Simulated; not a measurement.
`CC(F)[SiH2]F` + `C#CNC` → `C#CN(C)[SiH2]F` + `CCF`  (ligand exchange at the Si–C bond)

Isolated molecules relaxed with PBE0-D4/def2-TZVP; ΔE leaves out vibrations. CCSD(T)/CBS adds triple-zeta CCSD(T) − MP2 to the extrapolated MP2 energy (def2 sets, frozen cores). Functionals use def2-TZVPP. B3LYP here is the variant with VWN-RPA as its local correlation; programs differ in this. One conformer a species, not always the lowest.

```json
{"level": "PBE-D4", "ΔE (kcal/mol)": "-20.0", "difference from CCSD(T)/CBS": "2.9"}
{"level": "r2SCAN-D4", "ΔE (kcal/mol)": "-21.5", "difference from CCSD(T)/CBS": "1.4"}
{"level": "PBE0-D4", "ΔE (kcal/mol)": "-21.1", "difference from CCSD(T)/CBS": "1.8"}
{"level": "B3LYP-D4", "ΔE (kcal/mol)": "-22.2", "difference from CCSD(T)/CBS": "0.7"}
{"level": "ωB97X-V", "ΔE (kcal/mol)": "-21.5", "difference from CCSD(T)/CBS": "1.4"}
{"level": "ωB97M-V", "ΔE (kcal/mol)": "-21.7", "difference from CCSD(T)/CBS": "1.2"}
{"level": "B2PLYP", "ΔE (kcal/mol)": "-22.8", "difference from CCSD(T)/CBS": "0.1"}
{"level": "PBE", "ΔE (kcal/mol)": "-19.6", "difference from CCSD(T)/CBS": "3.3"}
{"level": "r2SCAN", "ΔE (kcal/mol)": "-21.3", "difference from CCSD(T)/CBS": "1.6"}
{"level": "PBE0", "ΔE (kcal/mol)": "-20.7", "difference from CCSD(T)/CBS": "2.2"}
{"level": "B3LYP", "ΔE (kcal/mol)": "-21.5", "difference from CCSD(T)/CBS": "1.4"}
{"level": "HF/def2-TZVPP", "ΔE (kcal/mol)": "-24.0", "difference from CCSD(T)/CBS": "-1.1"}
{"level": "MP2/def2-TZVPP", "ΔE (kcal/mol)": "-24.6", "difference from CCSD(T)/CBS": "-1.7"}
{"level": "SCS-MP2/def2-TZVPP", "ΔE (kcal/mol)": "-24.4", "difference from CCSD(T)/CBS": "-1.5"}
{"level": "CCSD/def2-TZVPP", "ΔE (kcal/mol)": "-23.4", "difference from CCSD(T)/CBS": "-0.5"}
{"level": "CCSD(T)/def2-TZVPP", "ΔE (kcal/mol)": "-23.3", "difference from CCSD(T)/CBS": "-0.4"}
{"level": "HF/def2-QZVPP", "ΔE (kcal/mol)": "-24.3", "difference from CCSD(T)/CBS": "-1.4"}
{"level": "MP2/def2-QZVPP", "ΔE (kcal/mol)": "-24.5", "difference from CCSD(T)/CBS": "-1.6"}
{"level": "SCS-MP2/def2-QZVPP", "ΔE (kcal/mol)": "-24.2", "difference from CCSD(T)/CBS": "-1.3"}
{"level": "HF/CBS(def2)", "ΔE (kcal/mol)": "-24.3", "difference from CCSD(T)/CBS": "-1.4"}
{"level": "MP2/CBS(def2)", "ΔE (kcal/mol)": "-24.2", "difference from CCSD(T)/CBS": "-1.3"}
{"level": "CCSD/CBS(def2)", "ΔE (kcal/mol)": "-23.0", "difference from CCSD(T)/CBS": "-0.1"}
{"level": "CCSD(T)/CBS", "ΔE (kcal/mol)": "-22.9", "difference from CCSD(T)/CBS": "0"}
```

Largest T1 diagnostic among the species: 0.012.

From PBE to PBE0 (25 % exact exchange), in def2-TZVPP and without D4, ΔE moves by −1.1 kcal/mol.

CCSD(T)/CBS has its own doubt, a few kJ/mol and more with outer-core shells, so smaller differences from it don't rank the levels.

Wall-clock times of runs on species here (8 to 12 atoms): PBE-D4/def2-TZVPP single point (4 runs), 1.6 to 3 s each on 2 to 4 threads; B3LYP-D4/def2-TZVPP single point (4 runs), 2 to 6 s each on 2 to 4 threads; B97M-V/def2-TZVPP single point (2 runs), 5.5 to 6 s each on 2 threads; wB97M-V/def2-TZVPP single point (4 runs), 6.5 to 13 s each on 2 to 4 threads; PBE0-D4/def2-TZVP relaxation (4 runs), 9.5 to 39 s each on 2 to 4 threads; CCSD(T)/def2-TZVPP single point (4 runs), 9.5 s to 4.9 min each on 2 to 4 threads. They ran on Arm Neoverse V1 or Arm Neoverse V2 (where recorded). Some hosts were shared, and the program was a development build.
